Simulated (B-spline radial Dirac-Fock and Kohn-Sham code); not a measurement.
X-ray scattering factor of Md⁴⁺

System: mendelevium as Md⁴⁺ in the configuration [Rn] 5f11.

Input of the calculation (task.json; shells as n, l, electrons):

```json
{"items": [{
  "Z": 101,
  "q": 4,
  "cfg": [[1, 0, 2], [2, 0, 2], [2, 1, 6], [3, 0, 2], [3, 1, 6], [3, 2, 10], [4, 0, 2], [4, 1, 6], [4, 2, 10], [4, 3, 14], [5, 0, 2], [5, 1, 6], [5, 2, 10], [5, 3, 11], [6, 0, 2], [6, 1, 6]],
  "A": 258,
  "rrms": 5.8921,
  "do": ["scatter"],
  "s": [0.0, 0.05, 0.1, 0.15, 0.2, 0.25, 0.3, 0.35, 0.4, 0.45, 0.5, 0.6, 0.7, 0.8, 0.9, 1.0, 1.1, 1.2, 1.4, 1.6, 1.8, 2.0, 2.5, 3.0, 3.5, 4.0, 5.0, 6.0],
  "pz": [0, 0.1, 0.13, 0.18, 0.23, 0.31, 0.42, 0.55, 0.73, 0.98, 1.3, 1.7, 2.3, 3.0, 4.1, 5.4, 7.2, 9.5, 13.0, 17.0, 22.0],
  "hv_scatter": [1000, 2000, 17479.3, 20000, 50000, 100000, 200000, 1000000]
}]}
```

Command: `python xray_run.py task.json out`

These are calculated numbers from a radial finite-basis atomic code; the model is relativistic Hartree-Fock (Dirac-Fock) wave functions, averaged over the configuration. f₀ is the Fourier transform of the spherical electron density, S the Waller-Hartree incoherent function, and s = sin θ/λ. The electron scattering factor follows from the Mott-Bethe formula f_e = 0.023934 Å⁻¹·(Z − f₀)/s².

```csv
s (Å⁻¹),f₀,S,f_e (Å)
0,97.000,0.000,–
0.05,96.201,0.839,45.944
0.1,93.916,3.058,16.956
0.15,90.445,5.990,11.228
0.2,86.193,9.042,8.860
0.25,81.568,11.937,7.441
0.3,76.908,14.653,6.407
0.35,72.443,17.244,5.579
0.4,68.301,19.730,4.891
0.45,64.528,22.099,4.311
0.5,61.119,24.341,3.818
0.6,55.257,28.485,3.041
0.7,50.404,32.294,2.471
0.8,46.302,35.831,2.046
0.9,42.780,39.112,1.720
1,39.714,42.164,1.467
1.1,37.007,45.014,1.266
1.2,34.579,47.661,1.104
1.4,30.326,52.275,0.863
1.6,26.649,56.005,0.695
1.8,23.457,59.082,0.573
2,20.758,61.765,0.480
2.5,16.110,67.578,0.325
3,13.595,72.497,0.232
3.5,11.915,76.470,0.174
4,10.406,79.527,0.136
5,7.732,83.772,0.089
6,5.993,86.669,0.063
```

f₀ starts at the number of electrons, 97, and has fallen to half at s ≈ 0.75 Å⁻¹. The sum of ⟨r²⟩ over the electrons is 43.89 bohr². For an ion f_e diverges as s goes to zero, because of the net charge.
